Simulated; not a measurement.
CH6O4Si can be A, `CO[Si](O)(O)O`, or B, `OC(O)(O)O[SiH3]`.

Calculated with an electronic-structure code (gas phase, PBE0-D4/def2-TZVP geometries, no zero-point term in ΔE). CCSD(T)/CBS adds triple-zeta CCSD(T) − MP2 to the extrapolated MP2 energy (def2 sets, frozen cores). Functionals use def2-TZVPP. One conformer a species, not always the lowest.

A:

Z-matrix (Å, degrees):
```
C
O 1 1.410
H 1 1.095 2 111.5
H 1 1.095 2 111.5 3 -121.2
H 1 1.091 2 108.1 3 119.4
Si 2 1.626 1 123.6 3 60.3
O 6 1.632 2 113.0 1 -57.9
O 6 1.632 2 102.4 1 179.8
O 6 1.632 2 113.1 1 57.5
H 7 0.958 6 116.3 2 -59.2
H 8 0.958 6 116.2 2 179.7
H 9 0.958 6 116.3 2 60.0
```

B:

```xyz
12

O     0.840   -1.041   -0.756
C     0.760   -0.166    0.315
O     2.001    0.438    0.439
O     0.397   -0.890    1.431
O    -0.194    0.813    0.142
Si   -1.690    0.514   -0.523
H     1.381   -0.618   -1.431
H     1.892    1.192    1.028
H     0.998   -1.639    1.490
H    -2.486    1.716   -0.184
H    -1.590    0.385   -1.998
H    -2.309   -0.705    0.047
```

(1) Which is lower in electronic energy at CCSD(T)/CBS, and by how much? (Estimate.)

(2) Give E(B) − E(A) in kcal/mol with PBE-D4, PBE0-D4, HF/def2-TZVPP, r2SCAN-D4, CCSD/def2-TZVPP, B2PLYP, ωB97M-V. (Estimate.)

Largest T1 diagnostic: 0.012.

## Answers

(1) The calculation gave: A, by 105.6 kcal/mol.

(2) The calculation gave: PBE-D4 96.0, PBE0-D4 98.4, HF/def2-TZVPP 104.2, r2SCAN-D4 101.6, CCSD/def2-TZVPP 103.6, B2PLYP 104.6, ωB97M-V 101.2. None reverses the order clearly.

From PBE to PBE0 (25 % exact exchange), in def2-TZVPP and without D4, E(B) − E(A) moves by +2.4 kcal/mol.

Wall times of runs on species here (12 atoms): PBE-D4/def2-TZVPP single point (2 runs), 2.5 to 2.7 s each; PBE0-D4/def2-TZVPP single point (2 runs), 3 to 3.4 s each; B97M-V/def2-TZVPP single point, 11 s; wB97M-V/def2-TZVPP single point (2 runs), 11 to 13 s each; PBE0-D4/def2-TZVP vibrational analysis, 3.2 min; CCSD(T)/def2-TZVPP single point (2 runs), 5.5 to 6 min each. They ran on 4 threads of Arm Neoverse V2. The hosts were shared with other jobs. The program was a development build.
